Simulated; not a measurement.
One start relaxed at several levels (unnamed code in def2-TZVP; correlated levels with the program's default frozen cores; the program runs unrestricted): ScO, multiplicity 2.

```xyz
2

Sc    -0.0221    -0.0138    -1.0921
O      0.0221     0.0138     1.0921
```
Charge 0, spin multiplicity 2.

CCSD(T) started from a stationary point reached with PBE0/def2-TZVP. Bonds are judged by distance (1.2 times the sum of covalent radii, 1.32 for bridging hydrogen, 1.5 where pieces are held stiffly; atoms across a flat four-ring of two O, N, S or halogen bridges, and doubly bridged s-block atoms, are not joined).

The multiplicity alone is fixed; the levels may sit in different spatial states.

| level | first stationary point | lowering from it (kcal/mol) | final structure | point group | O–Sc bonds (Å) | lowest mode (cm⁻¹) | rough cost (core-s, shared machine) |
|---|---|---|---|---|---|---|---|
| PBE | minimum | 0.0 | same bonds | C∞v | 1.666 | 979 | 70 |
| r2SCAN | minimum | 0.0 | same bonds | C∞v | 1.660 | 1006 | 100 |
| B3LYP (VWN5) | minimum | 0.0 | same bonds | C∞v | 1.662 | 1004 | 60 |
| PBE0 | minimum | 0.0 | same bonds | C∞v | 1.648 | 1028 | 90 |
| CCSD(T) | minimum | 0.0 | same bonds | C∞v | ? | ? | 800 (from a pre-relaxed start) |

### Question
Estimate the withheld CCSD(T) entries.

### Answer

- CCSD(T), O–Sc bonds (Å): 1.685
- CCSD(T), lowest mode (cm⁻¹): 972

No other multiplicity that converged ends lower.
PBE, r2SCAN, B3LYP (VWN5), PBE0: At the end point <S²> = 0.75.
CCSD(T): At the end point <S²> of the reference = 0.76.
CCSD(T): Frozen core orbitals: 6, fewer than the noble-gas cores hold.
